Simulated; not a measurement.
Species: At II. Configuration: [Hg] 6p4. All-electron calculation, scalar-relativistic Kohn-Sham, exchange-only B88, spin-polarised, spherical densities, finite nucleus; open shells are filled with parallel spins first (spin-orbit coupling, left out, can overturn this in heavy ions); Fermi nuclear charge, rms radius 5.5391 fm. Program: a radial shooting solver on a logarithmic mesh with Libxc functionals.

Normalised radial functions P(r) = r R(r), r in bohr:

r	5d down	6s down
0.0009298	0.0000	0.0412
0.001467	0.0000	0.0557
0.002296	0.0001	0.0724
0.003623	0.0005	0.0893
0.005715	0.0015	0.0989
0.009018	0.0050	0.0882
0.01423	0.0159	0.0392
0.02227	0.0460	-0.0516
0.03513	0.1203	-0.1417
0.05543	0.2574	-0.1071
0.08746	0.3857	0.1089
0.138	0.2462	0.1938
0.2177	-0.2957	-0.1614
0.3408	-0.5422	-0.2236
0.5376	0.2144	0.3668
0.8483	1.0345	0.1764
1.338	0.8425	-0.7010
2.112	0.2781	-0.7477
3.305	0.0365	-0.2654
5.214	0.0012	-0.0300
8.227	0.0000	-0.0007

5d down: eigenvalue -47.099 eV, 2 radial nodes at r = 0.174, 0.490 bohr, <r> = 1.12 bohr, 90 % of the charge inside 1.66 bohr. 6s down: eigenvalue -25.998 eV, 5 radial nodes at r = 0.0176, 0.0714, 0.184, 0.410, 0.929 bohr, <r> = 1.92 bohr, 90 % of the charge inside 2.77 bohr.

Cost: the calculation behind this took 0.32 s on one thread (processor not recorded).
